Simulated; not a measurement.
`[F][AlH][CH2]S` + `NBO` → `OBNCS` + `[F][AlH2]`  (substitution at a C–Al bond)

Calculated with an electronic-structure code (gas phase, PBE0-D4/def2-TZVP geometries, no zero-point term in ΔE). CCSD(T)/CBS adds triple-zeta CCSD(T) − MP2 to the extrapolated MP2 energy (def2 sets, frozen cores). This one scheme is used for every species. Functionals use def2-TZVPP. Each species was taken in one conformer, which may not be the lowest.

```json
{"level": "r2SCAN-D4", "ΔE (kJ/mol)": "71.2"}
{"level": "HF/CBS(def2)", "ΔE (kJ/mol)": "73.5"}
```

(1) What does CCSD(T)/CBS give? (Best estimate.)

Largest T1 diagnostic among the species: 0.012.

Answers

(1) The program gave: +70.8 kJ/mol. The listed levels differ from it by 0.4, 2.7 kJ/mol.

The D4 term adds −5.9 kJ/mol with B3LYP and −3.2 kJ/mol with PBE0; it sums over pairs of atoms, weighted by their polarisabilities, and B3LYP, whose exchange is more repulsive, gets the larger term.

B3LYP here is the variant with VWN-RPA as its local correlation; programs differ in this.

CCSD(T)/CBS has its own doubt, a few kJ/mol and more with outer-core shells, so smaller differences from it don't rank the levels.

Wall-clock times of runs on species here (4 to 11 atoms): PBE0-D4/def2-TZVPP single point (4 runs), 0.3 to 3.7 s each; PBE0-D4/def2-TZVP vibrational analysis (3 runs), 3 s to 2 min each. They ran on 2 to 4 threads of Arm Neoverse V1 or Arm Neoverse V2 (where recorded). Some hosts were shared, so the times are rough. The program was a development build.
